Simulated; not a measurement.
Reactions of C$_{2}$H$_{5}$NSn (`[CH3][SnH2][C]#N`).

Isolated molecules relaxed with PBE0-D4/def2-TZVP; ΔE leaves out vibrations. CBS: MP2 limit from def2 TZ/QZ plus the TZ coupled-cluster correction, frozen cores. This one scheme is used for every species, atoms too. No spin–orbit coupling; open shells (•) take unrestricted orbitals. Spin–orbit coupling would lower the free atoms: a little for C; strongly for Sn. Elements past krypton have def2 core potentials. For Sn outer-core shells are correlated without core-valence functions, so the limit isn't a true one: a few kJ/mol of doubt a bond, and 10 to 20 or more in all where bonds break to atoms. Each species was taken in one conformer, which may not be the lowest.

(1) Order these by ΔE at CCSD(T)/CBS, lowest first. (Best estimate.)
A. `[CH3][SnH2][C]#N` + `[OH][AlH][SH]` → `C[S][AlH][OH]` + `N#[C][SnH3]`
B. `[CH3][SnH2][C]#N` + H₂ → `N#[C][SnH3]` + CH₄
C. `[CH3][SnH2][C]#N` + `O[SiH3]` → `[CH3][SnH2][SiH2]O` + `C#N`
D. `[CH3][SnH2][C]#N` + `C=N` → `C=[N][SnH2][CH3]` + `C#N`
E. `[CH3][SnH2][C]#N` + HCl → `N#[C][SnH2][Cl]` + CH₄
F. `[CH3][SnH2][C]#N` → 2 C• + 5 H• + N• + Sn•
G. `[CH3][SnH2][C]#N` + `CBCN` → `CBC(N)C#N` + `[CH3][SnH3]`
H. `[CH3][SnH2][C]#N` → `[CH3]`• + `N#[C][SnH2]`•

Largest T1 diagnostic: 0.018, for `N#[C][SnH2]`•.

Results:

(1) E (-0.99 eV), B (-0.31 eV), C (+0.20 eV), D (+0.41 eV), G (+0.50 eV), A (+0.59 eV), H (+3.36 eV), F (+33.47 eV).

Wall times of runs on species here (2 to 13 atoms): PBE0-D4/def2-TZVP relaxation (18 runs), 0.15 to 54 s each on 2 to 4 threads; PBE0-D4/def2-TZVP vibrational analysis (15 runs), 0.15 s to 3.1 min each on 2 threads. They ran on Arm Neoverse V1 or Arm Neoverse V2 (where recorded). Some hosts were shared, and the program was a development build.
